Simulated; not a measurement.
Values are calculated unless marked as measured or tabulated.
The mean radii <r> (bohr) of the occupied orbitals of an atom or ion are listed with their occupations. Level of theory: scalar-relativistic Kohn-Sham, PBE, spin-polarised, spherical densities, finite nucleus; Fermi nuclear charge, rms radius of each element as measured or else 0.836 A^(1/3) + 0.57 fm (a radial shooting solver on a logarithmic mesh with Libxc functionals).

orbital  occ.      <r>
1s down     1  0.01105
1s up       1  0.01105
2s up       1  0.04635
2s down     1  0.04635
2p up       3  0.04521
2p down     3  0.04520
3s up       1   0.1202
3s down     1   0.1202
3p up       3   0.1279
3p down     3   0.1279
3d up       5   0.1173
3d down     5   0.1173
4s up       1   0.2572
4s down     1   0.2572
4p up       3   0.2835
4p down     3   0.2835
4d up       5   0.2927
4d down     5   0.2926
4f up       7   0.2804
4f down     7   0.2804
5s up       1   0.5150
5s down     1   0.5147
5p up       3   0.5880
5p down     3   0.5877
5d up       5   0.6699
5d down     5   0.6698
6s up       1    1.074
6s down     1    1.076
6p up       3    1.300
6p down     3    1.304
5f up       7   0.8465
5f down     5   0.8489

Name the element and its charge. Open shells, if any, are filled with parallel spins first.

Answer. Z = 105, dubnium, charge +7: Db7+ in [Rn] 5f12. The 1s radius gives Z: for a bare nucleus <r> = (2 gamma + 1)/(2Z) with gamma = sqrt(1 - (Z/c)^2), 0.01088 bohr for Z = 105, and screening makes it slightly larger (0.01105 here). The occupations add up to 98, and the charge is Z minus that.

The calculation behind this took 0.44 s of wall time on one thread (processor not recorded).
